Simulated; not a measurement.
Results of a calculation; reference values are marked as such.
Valence configurations of the thorium ion Th2+ (all share [Rn]). Code: a radial shooting solver on a logarithmic mesh with Libxc functionals. Model: Dirac Kohn-Sham, PBE, spin-unpolarised, spherical densities, point nucleus; open shells are shared between the two j in proportion to 2j + 1. Order these by energy: 6d1 7p1; 5f0.5 6d1 7s0.5; 5f1 7s1; 6d2; 5f1.5 7s0.5; 5f1 6d1; 6d1 7s1; 5f2; 7s1 7p1; 5f1 7p1.

Answer. From the lowest, in eV above it: 5f1 7s1 0.000; 5f1.5 7s0.5 0.372; 5f0.5 6d1 7s0.5 0.448; 5f1 6d1 0.468; 6d2 1.162; 6d1 7s1 1.173; 5f2 1.358; 5f1 7p1 4.529; 6d1 7p1 5.986; 7s1 7p1 6.440. NIST lists [Rn] 5f1 6d1 as the ground configuration; this level of theory puts 5f1 7s1 lower, by 0.468 eV. The energies are those of spherical spin-averaged densities, not of single terms.

Cost: 10 timed runs behind this needed 0.2 to 0.28 s of wall time each (median 0.23 s), on one thread (processor not recorded).
